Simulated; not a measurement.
At, configuration [Xe] 4f13 5d10 6s2 6p6 (not the ground configuration). Method: scalar-relativistic Kohn-Sham, PBE, spin-polarised, spherical densities, finite nucleus; open shells are filled with parallel spins first (spin-orbit coupling, left out, can overturn this in heavy ions); Fermi nuclear charge, rms radius 5.5391 fm; computed with a radial shooting solver on a logarithmic mesh with Libxc functionals.

Normalised radial functions P(r) = r R(r), r in bohr:

r	5p down	6s down	6p up
0.001087	0.0041	0.0467	0.0014
0.001266	0.0053	0.0517	0.0017
0.001473	0.0068	0.0570	0.0022
0.001702	0.0086	0.0623	0.0028
0.001981	0.0110	0.0681	0.0036
0.002306	0.0140	0.0741	0.0046
0.002685	0.0179	0.0801	0.0058
0.003125	0.0228	0.0859	0.0074
0.003638	0.0290	0.0912	0.0095
0.004236	0.0368	0.0958	0.0120
0.004931	0.0466	0.0992	0.0152
0.00574	0.0587	0.1010	0.0192
0.006683	0.0736	0.1004	0.0241
0.00778	0.0918	0.0969	0.0300
0.009057	0.1137	0.0897	0.0372
0.01046	0.1380	0.0788	0.0451
0.01218	0.1676	0.0624	0.0548
0.01418	0.2009	0.0406	0.0657
0.0165	0.2369	0.0134	0.0774
0.01921	0.2739	-0.0185	0.0895
0.02237	0.3088	-0.0537	0.1009
0.02604	0.3374	-0.0893	0.1102
0.03031	0.3538	-0.1215	0.1155
0.03529	0.3510	-0.1451	0.1145
0.04108	0.3213	-0.1542	0.1046
0.04782	0.2579	-0.1431	0.0838
0.05568	0.1571	-0.1078	0.0507
0.06481	0.0209	-0.0484	0.0061
0.07485	-0.1306	0.0253	-0.0435
0.08714	-0.2935	0.1093	-0.0966
0.1014	-0.4275	0.1808	-0.1399
0.1181	-0.4941	0.2171	-0.1608
0.1375	-0.4584	0.1985	-0.1478
0.1601	-0.3024	0.1173	-0.0952
0.1863	-0.0401	-0.0146	-0.0080
0.2169	0.2757	-0.1625	0.0954
0.2525	0.5585	-0.2757	0.1854
0.294	0.7113	-0.3042	0.2292
0.3422	0.6604	-0.2205	0.2022
0.3984	0.3885	-0.0371	0.1008
0.4638	-0.0512	0.1909	-0.0524
0.5357	-0.5233	0.3743	-0.2048
0.6236	-0.9568	0.4586	-0.3222
0.726	-1.2212	0.3862	-0.3512
0.8452	-1.2701	0.1634	-0.2714
0.9839	-1.1278	-0.1522	-0.0948
1.145	-0.8702	-0.4747	0.1385
1.333	-0.5871	-0.7234	0.3761
1.552	-0.3461	-0.8501	0.5704
1.807	-0.1773	-0.8475	0.6903
2.104	-0.0781	-0.7417	0.7251
2.449	-0.0291	-0.5776	0.6828
2.851	-0.0090	-0.4017	0.5851
3.293	-0.0024	-0.2561	0.4661
3.834	-0.0005	-0.1416	0.3373
4.463	-0.0001	-0.0688	0.2241
5.195	0.0000	-0.0291	0.1361
6.048	0.0000	-0.0104	0.0746
7.041	0.0000	-0.0031	0.0362
8.197	0.0000	-0.0007	0.0153

5p down: eigenvalue -125.91 eV, 3 radial nodes at r = 0.0662, 0.190, 0.456 bohr, <r> = 0.880 bohr, 90 % of the charge inside 1.26 bohr. 6s down: eigenvalue -21.433 eV, 5 radial nodes at r = 0.0176, 0.0714, 0.184, 0.409, 0.917 bohr, <r> = 1.89 bohr, 90 % of the charge inside 2.72 bohr. 6p up: eigenvalue -7.707 eV, 4 radial nodes at r = 0.0660, 0.189, 0.442, 1.05 bohr, <r> = 2.49 bohr, 90 % of the charge inside 3.72 bohr.

Run time: the calculation behind this needed 0.3 s (wall time) on one thread (processor not recorded).
